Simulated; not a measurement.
The numbers below are computed, except where a source is named.
All-electron atom: the tantalum ion Ta4+ in [Xe] 4f14 6s1 (not the ground configuration).

Code: a radial shooting solver on a logarithmic mesh with Libxc functionals. Model: scalar-relativistic Kohn-Sham, BLYP, spin-polarised, spherical densities, finite nucleus; open shells are filled with parallel spins first (spin-orbit coupling, left out, can overturn this in heavy ions); Fermi nuclear charge, rms radius 5.3507 fm.

Energy parts (eV):
| part | energy |
|---|---|
| total | -424498.76 |
| kinetic | 466277.73 |
| electron-nucleus | -1045066.86 |
| Hartree | 162850.94 |
| exchange-correlation | -8560.56 |

Orbitals (lengths in bohr, moments of r in powers of bohr; r(max) is where P^2 peaks; r(90%) holds 90 % of the orbital's charge):
orbital	occ.	eigenvalue (eV)	r(90%)	<r^2>	r(max)	<r^4>
1s up	1	-67399.93	0.0340	0.0004788	0.01168	6.206e-07
1s down	1	-67399.90	0.0340	0.0004788	0.01168	6.206e-07
2s up	1	-11619.24	0.122	0.007375	0.06686	0.00009384
2s down	1	-11619.22	0.122	0.007375	0.06686	0.00009384
2p up	3	-10190.92	0.115	0.006082	0.05476	0.00007323
2p down	3	-10190.91	0.115	0.006082	0.05476	0.00007323
3s up	1	-2696.936	0.300	0.04796	0.1887	0.003464
3s down	1	-2696.920	0.300	0.04796	0.1887	0.003464
3p up	3	-2271.948	0.306	0.04865	0.1865	0.003713
3p down	3	-2271.932	0.306	0.04865	0.1865	0.003713
3d up	5	-1775.326	0.288	0.04038	0.1519	0.002874
3d down	5	-1775.310	0.288	0.04038	0.1519	0.002874
4s up	1	-586.1632	0.659	0.2377	0.4288	0.08208
4s down	1	-586.1353	0.659	0.2377	0.4288	0.08207
4p up	3	-446.7210	0.709	0.2707	0.4495	0.1094
4p down	3	-446.6899	0.709	0.2707	0.4495	0.1094
4d up	5	-268.0727	0.785	0.3174	0.4614	0.1633
4d down	5	-268.0338	0.785	0.3174	0.4614	0.1632
4f up	7	-70.5219	1.06	0.5061	0.4410	0.6090
4f down	7	-70.4620	1.06	0.5048	0.4410	0.6032
5s up	1	-118.3176	1.56	1.326	0.9847	2.564
5s down	1	-118.1904	1.56	1.323	0.9847	2.549
5p up	3	-83.8221	1.82	1.779	1.113	4.751
5p down	3	-83.6318	1.82	1.769	1.112	4.686
6s up	1	-39.0031	3.50	6.859	2.326	65.45
6s down	0	-38.1511	3.51	6.872	2.319	65.96

The highest occupied level is 6s up at -39.003 eV. The density falls to 0.001 e/bohr^3 at r = 3.60 bohr. The spin density at the nucleus is 145.3 e/bohr^3 (1s 0.4, 2s 0.1, 3s 0.1, 4s 0.0, 5s -0.8, 6s 145.5).

Cost: the calculation behind this needed 0.24 s of wall time on one thread (processor not recorded).
